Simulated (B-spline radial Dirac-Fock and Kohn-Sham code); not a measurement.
**Energy-loss ionisation edge L2 (2p1/2) of Mn**

System: atomic manganese in the configuration [Ar] 3d5 4s2. Calculated with a radial finite-basis atomic code, using the first Born approximation with generalised oscillator strengths from a Dirac-Hartree-Slater potential (longitudinal and transverse terms; continuum final states only, so no white lines or fine structure). The edge is taken at 649.9 eV (tabulated value).

Edge shape dσ/dE in barn per eV:

```tsv
E − edge (eV)	80 kV, 5 mrad	80 kV, 10 mrad	80 kV, 100 mrad
1	3.05	6.64	17.8
3	3.70	8.05	21.3
6	4.36	9.49	25.0
10	4.86	10.6	27.9
15	5.10	11.2	29.5
20	5.09	11.2	29.8
30	4.80	10.6	28.7
40	4.45	9.94	27.3
50	4.16	9.35	26.1
65	3.79	8.60	24.6
80	3.45	7.90	23.1
100	3.03	7.03	21.2
125	2.58	6.08	19.1
150	2.21	5.31	17.4
200	1.65	4.07	14.4
250	1.24	3.16	12.1
300	0.950	2.48	10.3
```

For the first setting the maximum lies 15 eV above the edge. The intensity 300 eV above the edge is 19 % of the maximum.
